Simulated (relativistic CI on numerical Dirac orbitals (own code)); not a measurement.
**Electric-dipole lines of Fl XCVII**

Method of calculation: Dirac-Coulomb-Breit CI, KLI orbitals optimised for each configuration, model QED, unscaled Slater integrals (own radial code, finite nucleus).

Configuration list (outside the closed core [Ne]): 3s2 3p6, 3s2 3p5 3d, 3s 3p6 3d, 3s2 3p5 4s, 3s2 3p5 4p, 3s2 3p5 4d, 3s2 3p5 4f, 3s 3p6 4s, 3s 3p6 4p, 3s2 3p5 5s, 3p6 3d 4p, 3s 3p6 4d, 3s2 3p5 5p, 3s 3p6 4f, 3s2 3p5 5d, 3s2 3p5 5f, 3s2 3p5 5g, 3s2 3p5 6s, 3s2 3p5 6p, 3s 3p6 5s, 3s2 3p5 6d, 3s 3p6 5p, 3p6 3d2, 3p5 3d3, 3p5 3d2 4s, 3p5 3d2 4p, 3p5 3d2 4d, 3p5 3d2 4f, 3p6 3d 4s, 3p5 3d 4s2, 3p5 3d 4s 4p, 3p5 3d 4s 4d, 3p5 3d 4s 4f. Double excitations out of closed p, d and f shells are left out; levels of such configurations are missing from the list, as are those of other unlisted configurations, and high levels can miss mixing partners. These lack a partner that the ground configuration has and come out too high: 3s2 3p5 5s, 3s2 3p5 5p, 3s2 3p5 5d, 3s2 3p5 5f, 3s2 3p5 5g.

```tsv
λ vac (nm)	Lower	Upper	A (s⁻¹)	E lower (eV)	E upper (eV)
0.15989	3s2 3p6 1S_0 [1]	3s2 3p5 4d 1P°_1 [32]	1.36e+15	0.0	7754.3
0.16554	3s2 3p5 3d 3F°_2 [10]	3s2 3p5 4f 3G_3 [171]	1.40e+15	3682.7	11172.3
0.16599	3s 3p6 3d 3D_2 [13]	3s 3p6 4f 3F°_3 [180]	1.40e+15	4126.9	11596.4
0.16605	3s2 3p5 3d 3P°_1 [3]	3s2 3p5 4f 3D_2 [36]	8.72e+14	445.3	7912.2
0.16615	3s2 3p5 3d 3D°_2 [5]	3s2 3p5 4f 3F_3 [37]	1.12e+15	454.9	7917.3
0.16616	3s2 3p5 3d 3F°_3 [4]	3s2 3p5 4f 3G_4 [35]	1.39e+15	445.6	7907.6
0.17701	3s2 3p5 3d 3P°_2 [14]	3s2 3p5 4f 3D_3 [175]	1.33e+15	4261.9	11266.2
0.17712	3s 3p6 3d 3D_3 [16]	3s 3p6 4f 3F°_4 [181]	1.39e+15	4685.2	11685.1
0.17714	3s2 3p5 3d 3F°_3 [15]	3s2 3p5 4f 3G_4 [176]	1.39e+15	4269.8	11269.0
0.17740	3s2 3p5 3d 3F°_4 [6]	3s2 3p5 4f 3G_5 [38]	1.39e+15	1005.9	7994.8
0.17744	3s2 3p5 3d 1D°_2 [7]	3s2 3p5 4f 1F_3 [39]	1.15e+15	1017.3	8004.6
0.17761	3s 3p6 3d 1D_2 [17]	3s 3p6 4f 1F°_3 [182]	1.33e+15	4713.0	11693.8
0.17770	3s2 3p5 3d 3D°_3 [8]	3s2 3p5 4f 3F_4 [40]	1.24e+15	1035.7	8012.7
0.33680	3s2 3p5 3d 3F°_3 [4]	3s 3p6 3d 3D_2 [13]	2.56e+14	445.6	4126.9
0.33698	3s2 3p5 3d 3F°_4 [6]	3s 3p6 3d 3D_3 [16]	2.34e+14	1005.9	4685.2
0.40456	3s2 3p5 4f 3G_4 [35]	3s2 3p5 5g 3H°_5 [160]	3.86e+14	7907.6	10972.3
0.40513	3s2 3p5 4f 3F_3 [37]	3s2 3p5 5g 3G°_4 [162]	3.44e+14	7917.3	10977.6
0.41288	3s2 3p5 4f 3G_5 [38]	3s2 3p5 5g 3H°_6 [164]	3.90e+14	7994.8	10997.8
0.41366	3s2 3p5 4f 1F_3 [39]	3s2 3p5 5g 1G°_4 [166]	3.44e+14	8004.6	11001.9
0.41447	3s2 3p5 4f 3F_4 [40]	3s2 3p5 5g 3G°_5 [167]	3.62e+14	8012.7	11004.1
```

Terms are leading LS components. Brackets give the number of a level in order of energy, since labels repeat. The list gives strong lines, with weight on those to low levels, without lines whose two gauges differ by over a factor of 2.5, among the lowest 400 of 2050 levels, so that lines to higher ones, which can be the strongest, are missing. Levels whose partners in the same complex of configurations lie outside the list can be far off, and so can their lines. Rates are taken at the computed energies, electric ones in the length gauge.

At this charge energies of transitions that change n are usually good to better than 1 %, and those within a shell (Δn = 0) to a few per cent.

Task: From the table, what is the radiative lifetime of 3s2 3p5 4d 1P°_1?

Result: The listed rates from this level add up to about 1.36e+15 s⁻¹, 100 % of its decay; with all channels τ = 7.33e-16 s.

LS names give the leading component of a level, which can be under half, so a name can repeat, a term be missing and a line seem to break the LS rules.

Run time: the run behind this took 5 s of wall time on one thread of Arm Neoverse V1. The host was shared, so the time is rough.
